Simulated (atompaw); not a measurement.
Logarithmic derivatives: aluminium, PAW (atompaw)

aluminium (Al), PAW, made with atompaw 4.2.0.5 (PBEsol, scalar-relativistic). Core [Ne], reference 3s2 3p1. Waves: 3s (bound): rc 1.60 bohr; 3s channel at 0.8 Ry: rc 1.60 bohr; 3p (bound): rc 1.95 bohr; 3p channel at 1.05 Ry: rc 1.95 bohr. Local part: bessel scheme, radius 1.55 bohr. Core correction: smooth core density matched at 1.45 bohr. Augmentation charge: sinc compensation charge, radius 1.60 bohr; PAW radius 1.95 bohr; waves and projectors: modrrkj vanderbiltortho.

The phase is arctan(r·u′/u) with u = r·R(r), unwrapped; energies in Ry, scanned from -3 to 5 Ry. A pole is an energy at which the radial function vanishes at the test radius. The pseudo phase is shifted by a multiple of π to meet the all-electron one at the reference energy, and phase errors are pseudo minus all-electron; the curves can meet again beyond the range given. Levels narrower than the energy grid can be missing from the lists of poles.

Task: For each channel, where are the poles, and over which energies does the pseudopotential scatter like the atom?

Result:

| channel | radius (bohr) | reference energy (Ry) | poles, all-electron | poles, pseudo | unbroken range about the reference energy with phases within 0.05 rad | phase error 1 Ry above the reference energy (rad) |
| --- | --- | --- | --- | --- | --- | --- |
| s | 1.95 | -0.57 | 3.34 | 4.13 | below -0.2 | +0.075 |
| p | 1.95 | -0.20 | 4.17 | 3.81 | below 4.2 | -0.000 |

Note: ghost state, extra bound levels that the all-electron valence spectrum of the same l lacks: s at -94.5 eV. A true bound ghost makes a file unfit for plane-wave use.

Phases in the s channel:

```json
{"E (Ry)": "-3.00", "all-electron": "1.188", "pseudo": "1.172"}
{"E (Ry)": "-2.52", "all-electron": "1.133", "pseudo": "1.114"}
{"E (Ry)": "-2.04", "all-electron": "1.052", "pseudo": "1.029"}
{"E (Ry)": "-1.56", "all-electron": "0.922", "pseudo": "0.895"}
{"E (Ry)": "-1.08", "all-electron": "0.693", "pseudo": "0.665"}
{"E (Ry)": "-0.60", "all-electron": "0.254", "pseudo": "0.251"}
{"E (Ry)": "-0.12", "all-electron": "-0.399", "pseudo": "-0.343"}
{"E (Ry)": "0.36", "all-electron": "-0.903", "pseudo": "-0.828"}
{"E (Ry)": "0.84", "all-electron": "-1.172", "pseudo": "-1.105"}
{"E (Ry)": "1.32", "all-electron": "-1.321", "pseudo": "-1.262"}
{"E (Ry)": "1.80", "all-electron": "-1.413", "pseudo": "-1.361"}
{"E (Ry)": "2.28", "all-electron": "-1.477", "pseudo": "-1.428"}
{"E (Ry)": "2.76", "all-electron": "-1.525", "pseudo": "-1.477"}
{"E (Ry)": "3.24", "all-electron": "-1.564", "pseudo": "-1.516"}
{"E (Ry)": "3.72", "all-electron": "-1.597", "pseudo": "-1.548"}
{"E (Ry)": "4.20", "all-electron": "-1.627", "pseudo": "-1.575"}
{"E (Ry)": "4.68", "all-electron": "-1.655", "pseudo": "-1.599"}
```

Timing: the atompaw run behind this took 1.6 s of wall time on one thread (processor not recorded).
